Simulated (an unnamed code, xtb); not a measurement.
Ranking isomers of C5H6NPS

4 gas-phase structures of C5H6NPS, from a drawn sample of its isomers (lower ones may exist). Each was relaxed with GFN2-xTB; where two conformers were screened, the lower at r2SCAN-D4/def2-SVP is listed:

A. `CSC1=NC=CC=P1`, a singlet
B. `CSC1=NC=PC=C1`, a singlet
C. `S=[PH2]c1ccccn1`, a singlet
D. `CSC1=CN=CP=C1`, a singlet

**Question.** Which do you expect lowest at r2SCAN-D4/def2-SVP, and how would the others follow?

**Answer.** Calculated order at r2SCAN-D4/def2-SVP: C (0.0), A (10.9), B (11.0), D (16.6) kcal/mol. Less than 1 kcal/mol parts A and B, so the order within that pair means little.

Energies above the lowest of each column, in kcal/mol; the last columns are at PBE-D3(BJ)/def2-SVP geometries (a dash: not run or not comparable):

| structure | GFN2-xTB | HF/STO-3G | r2SCAN-D4/def2-SVP | PBE-D3(BJ)/def2-SVP | CCSD(T)/def2-SVP + ΔMP2/def2-TZVPP |
| --- | --- | --- | --- | --- | --- |
| C | 0.0 | 49.7 | 0.0 | 0.0 | 0.0 |
| A | 26.2 | 0.5 | 10.9 | 8.6 | 14.1 |
| B | 25.1 | 0.0 | 11.0 | 8.8 | 14.1 |
| D | 29.2 | 4.4 | 16.6 | 14.0 | – |

CCSD(T)/def2-SVP + ΔMP2/def2-TZVPP puts C lowest of those it was run on; HF/STO-3G picks B. CCSD(T)/def2-SVP + ΔMP2/def2-TZVPP orders those it was run on as C (0.0), B (14.1), A (14.1) kcal/mol. Less than 1 kcal/mol parts B and A, so the order within that pair means little. Flexible structures stand in one conformer each, not always the lowest. Frequencies (GFN2-xTB) were run for A, B, C alone. The ΔMP2 step shifts differences by up to 5.9 kcal/mol, which makes them less sure. ΔMP2 is the change of the MP2 energy from the smaller to the larger basis.

Over these structures GFN2-xTB departs from r2SCAN-D4/def2-SVP by 5.3 kcal/mol on average once a common shift is removed. The r2SCAN-D4/def2-SVP energy: about 2.4 s on a shared host (unnamed code).

Hardware for the timed run behind this: 4 threads of Arm Neoverse V1. The machine was shared with other jobs. The unnamed code was a development build.
